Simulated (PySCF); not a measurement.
Constitutional and geometric isomers with formula C2H6OSi. Isolated molecules, 0 K electronic values unless said otherwise. One relaxed conformer stands for each flexible species; it need not be the lowest. Strings in code marks are SMILES.

Delta-SCF ions had no search for a lower state. Excitations are Tamm–Dancoff values on a coarser integration grid. The basis has no diffuse functions, so Rydberg states are missing or too high.

A: `C(C)(O)=[SiH2]` (Si–C–O–H torsion 17°)
B: `C=[Si](C)O` (C–Si–O–H torsion 0°)
C: `C[Si](C)=O`
D: `O/C=C/[SiH3]` (H–O–C–C torsion 0°)
E: `C1C[SiH]1O` (H–O–Si–C torsion 31°)

**Question.** Rank these by brightest of the four lowest singlets (TDA) (lowest first), as PBE-D3(BJ)/def2-TZVP // B3LYP-D3(BJ)/def2-TZVP in PySCF gives it.

**Answer.** A (4.84 eV), C (5.36 eV), B (5.88 eV), E (6.68 eV), D (6.85 eV)
